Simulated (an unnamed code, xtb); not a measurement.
One start, two levels: F3H5Si3 (intended: SMILES F[SiH](F)[Si@H](F)[SiH3]), H10 moved onto Si2.

```xyz
11

F      1.0993     2.0220    -0.7453
Si     0.5041     0.6106    -1.4501
F      1.7930    -0.3662    -1.9271
Si    -0.7472    -0.4884     0.0362
F     -2.0342     0.4877     0.5199
Si     0.5082    -0.9994     1.8097
H     -0.3146     0.9530    -2.6224
H     -1.2650    -1.7224    -0.5728
H     -0.3079    -1.7230     2.7957
H     -0.2625     0.9872    -0.2536
H      1.0268     0.2387     2.4099
```
Charge 0, spin multiplicity 1.

With GFN2-xTB (xtb) the first stationary point (minimum of the loosely bound pieces) lies 97.9 kcal/mol below the start; it ends as a complex of FH3Si2 + F2H2Si (closest contact F3···Si4 3.0 Å), SMILES F[SiH2]F.F[SiH]=[SiH2]; point group C1.

### Question
What does PBE0/def2-TZVP, restricted in the unnamed code give from the same start?

### Answer
A different structure: the first stationary point (minimum) lies 124.1 kcal/mol below the start; it rearranges (relative to the intended structure: lost Si2–Si4, Si6–H10; formed Si2–Si6, Si4–H10), SMILES F[SiH2][SiH2][SiH](F)F; point group C1.
Bond lengths (Å): F1–Si2 1.594, Si2–F3 1.592, Si2–Si6 2.344, Si2–H7 1.481, Si4–F5 1.605, Si4–Si6 2.346, Si4–H8 1.486, Si4–H10 1.484, Si6–H9 1.489, Si6–H11 1.488; angles (°): F1–Si2–F3 107.0, F1–Si2–Si6 109.1, F1–Si2–H7 107.3, F3–Si2–Si6 110.3, F3–Si2–H7 107.4, Si6–Si2–H7 115.4, F5–Si4–Si6 109.7, F5–Si4–H8 107.8, F5–Si4–H10 108.1, Si6–Si4–H8 110.8, Si6–Si4–H10 110.9, H8–Si4–H10 109.5, Si2–Si6–Si4 109.5, Si2–Si6–H9 107.8 (the first ones only). GFN2-xTB: Distances between the pieces and their soft modes are only loosely converged.
PBE0: The intended structure (SMILES F[SiH](F)[Si@H](F)[SiH3]) lies 2.41 kcal/mol higher at this level. Bonds are judged by distance (1.2 times the sum of covalent radii, 1.32 for bridging hydrogen, 1.5 where pieces are held stiffly; atoms across a flat four-ring of two O, N, S or halogen bridges, and doubly bridged s-block atoms, are not joined).
